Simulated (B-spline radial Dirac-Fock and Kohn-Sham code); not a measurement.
Photoemission from No at Ga Kα (9251.7 eV), detector at θ = 54.7°, φ = 0°

System: neutral nobelium, configuration [Rn] 5f14 7s2. Calculated with an atomic code on a B-spline grid, using Dirac-Hartree-Slater photoionisation with a Latter tail; cross sections with all multipoles, angular parameters from the dipole term and its interference with E2. Thresholds are orbital energies of the model. For linearly polarised light dσ/dΩ = σ/(4π) [1 + β P₂(cos θ) + (δ + γ cos²θ) sin θ cos φ], with θ from the polarisation vector and φ the angle between the beam and the projection of the electron momentum on the plane normal to the polarisation. The dipole factor is 1 + βP₂ and the non-dipole term is the rest of the bracket. Open shells are filled statistically over j.

The run's input, task.json:

```json
{"items": [{
  "Z": 102,
  "q": 0,
  "cfg": [[1, 0, 2], [2, 0, 2], [2, 1, 6], [3, 0, 2], [3, 1, 6], [3, 2, 10], [4, 0, 2], [4, 1, 6], [4, 2, 10], [4, 3, 14], [5, 0, 2], [5, 1, 6], [5, 2, 10], [5, 3, 14], [6, 0, 2], [6, 1, 6], [7, 0, 2]],
  "A": 259,
  "rrms": 5.8989,
  "do": "xps",
  "hv": [55.9, 60, 74.2, 80, 100.0, 120.0, 185.0, 200, 310.0, 407.0, 494.0, 813.0, 978.0, 1220.0, 1253.6, 1640.0, 1810.0, 2020.0, 3460.0, 4280.0, 5414.7, 6000, 8120.0, 8340.0, 9251.7, 10100.0, 11200.0, 12000, 12400.0, 14000.0]
}]}
```

Command: `python xray2_run.py task.json out`

| subshell | threshold (eV) | σ (kb) | β | γ | δ | dipole factor | non-dipole term | dσ/dΩ (kb/sr) |
| --- | --- | --- | --- | --- | --- | --- | --- | --- |
| 3s | 7650.2 | 6.04 | 1.56 | 1.58 | -0.001 | 1.001 | +0.431 | 0.689 |
| 3p1/2 | 7241.5 | 9.28 | 1.34 | 0.53 | 0.035 | 1.001 | +0.173 | 0.867 |
| 3p3/2 | 5689.0 | 22.2 | 1.46 | -0.07 | 0.019 | 1.001 | -0.002 | 1.77 |
| 3d3/2 | 5036.8 | 23.4 | 1.23 | 0.17 | 0.119 | 1.001 | +0.143 | 2.13 |
| 3d5/2 | 4742.1 | 29.5 | 1.25 | 0.40 | 0.106 | 1.001 | +0.196 | 2.82 |
| 4s | 2070.2 | 2.16 | 1.66 | 0.36 | -0.011 | 1.001 | +0.088 | 0.187 |
| 4p1/2 | 1875.6 | 2.93 | 1.68 | 0.02 | -0.017 | 1.001 | -0.008 | 0.232 |
| 4p3/2 | 1448.2 | 6.07 | 1.70 | 0.00 | 0.023 | 1.001 | +0.019 | 0.493 |
| 4d3/2 | 1138.6 | 4.97 | 1.43 | 0.68 | 0.104 | 1.001 | +0.269 | 0.502 |
| 4d5/2 | 1063.1 | 6.29 | 1.32 | 0.83 | 0.100 | 1.001 | +0.308 | 0.655 |
| 4f5/2 | 653.8 | 1.39 | 0.95 | 1.43 | 0.308 | 1.001 | +0.641 | 0.182 |
| 4f7/2 | 632.4 | 1.66 | 0.90 | 1.46 | 0.317 | 1.001 | +0.656 | 0.218 |
| 5s | 482.1 | 0.647 | 1.68 | 0.20 | -0.012 | 1.001 | +0.044 | 0.0538 |
| 5p1/2 | 399.7 | 0.817 | 1.71 | 0.03 | -0.017 | 1.002 | -0.005 | 0.0648 |
| 5p3/2 | 286.4 | 1.58 | 1.74 | 0.05 | 0.024 | 1.002 | +0.034 | 0.131 |
| 5d3/2 | 164.8 | 1.08 | 1.46 | 0.77 | 0.098 | 1.001 | +0.289 | 0.111 |
| 5d5/2 | 148.1 | 1.35 | 1.32 | 0.90 | 0.097 | 1.001 | +0.325 | 0.142 |
| 5f5/2 | 12.96 | 0.187 | 0.94 | 1.44 | 0.300 | 1.001 | +0.638 | 0.0244 |
| 5f7/2 | 10.40 | 0.214 | 0.89 | 1.47 | 0.310 | 1.001 | +0.654 | 0.0282 |
| 6s | 68.39 | 0.132 | 1.68 | 0.16 | -0.012 | 1.001 | +0.035 | 0.0109 |
| 6p1/2 | 43.26 | 0.139 | 1.72 | 0.04 | -0.017 | 1.002 | -0.003 | 0.0110 |
| 6p3/2 | 25.73 | 0.222 | 1.75 | 0.07 | 0.025 | 1.002 | +0.038 | 0.0183 |
| 7s | 5.77 | 0.00947 | 1.68 | 0.16 | -0.012 | 1.001 | +0.033 | 0.000780 |
